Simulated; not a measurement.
The same group exchange along the group F, Cl, Br.

Isolated molecules relaxed with PBE0-D4/def2-TZVP; ΔE leaves out vibrations. CCSD(T)/CBS adds triple-zeta CCSD(T) − MP2 to the extrapolated MP2 energy (def2 sets, frozen cores). This one scheme is used for every species. DFT in def2-TZVPP. For Br outer-core shells are correlated without core-valence functions, which leaves a few kJ/mol of doubt a bond. Scalar relativity is left out up to krypton. One conformer a species, not always the lowest.

```csv
reaction,r2SCAN-D4 (kJ/mol),B2PLYP (kJ/mol),ωB97M-V (kJ/mol),HF/CBS(def2) (kJ/mol),CCSD(T)/CBS(def2) (kJ/mol)
`N=C(O)F` + CH₃OH → `N=C(O)CO` + H–F,-16,-20,-22,-6,-36
`N=C(O)Cl` + CH₃OH → `N=C(O)CO` + HCl,-30,-33,-38,-43,-40
`N=C(O)Br` + CH₃OH → `N=C(O)CO` + HBr,-58,-58,-64,-72,-63
```

Largest T1 diagnostic: 0.013, for `N=C(O)F`.

Wall times of runs on species here: PBE0-D4/def2-TZVP vibrational analysis (7 runs), 1.2 to 67 s each. They ran on 2 threads of various AMD EPYC and Arm Neoverse processors (where recorded). Some shared hosts; development build.
